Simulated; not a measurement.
Reactions of CH5NOSSi (`C=N[SiH](O)S`).

Gas-phase electronic energies from the program, PBE0-D4/def2-TZVP geometries. CBS: MP2 limit from def2 TZ/QZ plus the TZ coupled-cluster correction, frozen cores. This one scheme is used for every species. Each species was taken in one conformer, which may not be the lowest.

Problem. Order these by ΔE at CCSD(T)/CBS, lowest first. (Estimate.)
A. `C=N[SiH](O)S` + NH₃ → `C=N[SiH](N)O` + H₂S
B. `C=N[SiH](O)S` → `NC(=S)[SiH2]O`
C. `C=N[SiH](O)S` → `OC(=S)N[SiH3]`
D. `C=N[SiH](O)S` → `C=NO` + `[SiH]S`

Solution. A (+1.2 kJ/mol), B (+81.1 kJ/mol), C (+134.3 kJ/mol), D (+485.0 kJ/mol).

Largest T1 diagnostic: 0.017, for `NC(=S)[SiH2]O`.

Wall times of runs on species here: PBE0-D4/def2-TZVP relaxation (8 runs), 0.6 to 50 s each. They ran on 2 to 4 threads of various AMD EPYC, Arm Neoverse and Intel Xeon processors (where recorded). Some shared hosts; development build.
